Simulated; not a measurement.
`C[As](C)[SiH3]` + `[CH3][Ge][OH]` → `[CH3][Ge][O][SiH3]` + `C[AsH]C` at 400 K and 1 bar (cleavage of the Si–As bond).

Calculated with an electronic-structure code (gas phase, PBE0-D4/def2-TZVP geometries, no zero-point term in ΔE). CCSD(T)/CBS adds triple-zeta CCSD(T) − MP2 to the extrapolated MP2 energy (def2 sets, frozen cores). For As, Ge outer-core shells are correlated without core-valence functions, which leaves a few kJ/mol of doubt a bond. Scalar relativity is left out up to krypton. One conformer a species, not always the lowest.

```json
{"species": "`C[As](C)[SiH3]`", "CCSD(T)/CBS energy (Eh)": "-2605.61324", "H − E (kJ/mol)": "297.9", "S (J/(mol·K))": "408.4"}
{"species": "`[CH3][Ge][OH]`", "CCSD(T)/CBS energy (Eh)": "-2191.75471", "H − E (kJ/mol)": "152.0", "S (J/(mol·K))": "326.6"}
{"species": "`[CH3][Ge][O][SiH3]`", "CCSD(T)/CBS energy (Eh)": "-2482.07221", "H − E (kJ/mol)": "203.2", "S (J/(mol·K))": "401.8"}
{"species": "`C[AsH]C`", "CCSD(T)/CBS energy (Eh)": "-2315.32263", "H − E (kJ/mol)": "241.5", "S (J/(mol·K))": "336.7"}
```

H − E and S are ideal-gas, rigid-rotor, harmonic terms from PBE0-D4/def2-TZVP, for one conformer and one mirror image of each species. 1 Eh = 2625.50 kJ/mol, R = 8.31446 J/(mol·K).

Task: By hand: ΔE, ΔH, ΔS and ΔG.

Result: ΔE = (-2482.07221) + (-2315.32263) − (-2605.61324) − (-2191.75471) = -0.02689 Eh = -70.6 kJ/mol. Δ(H − E) = 203.2 + 241.5 − 297.9 − 152.0 = -5.2, so ΔH = -75.8 kJ/mol. ΔS = 401.8 + 336.7 − 408.4 − 326.6 = 3.5 J/(mol·K). ΔG = -75.8 − 400 × (3.5)/1000 = -77.2 kJ/mol.

Task: By hand: the equilibrium constant, and the temperature at which ΔG would vanish if ΔH and ΔS stayed fixed.

Result: log₁₀ K = −ΔG/(RT ln 10) = 10.1. ΔH and −TΔS have one sign here, so there is no such temperature.

The number of gas molecules stays the same, so ΔS is small and ΔH decides. A doubt of 5 kJ/mol in ΔE shifts log₁₀ K by 0.7 here. Other conformers and mirror images would add mixing entropy, several J/(mol·K) or more a flexible species. These are equilibria of isolated gas molecules and say nothing of rates. Largest T1 diagnostic: 0.014 (customary marks: 0.02 for closed shells, 0.045 for open ones).

ΔS is within the doubt of such terms, so its sign, and with it that verdict, could turn.

Wall-clock times of runs on species here (7 to 13 atoms): PBE0-D4/def2-TZVP relaxation (4 runs), 24 to 70 s each; PBE0-D4/def2-TZVP vibrational analysis (4 runs), 2.5 to 7.9 min each. They ran on 2 to 4 threads (processor not recorded). The program was a development build.
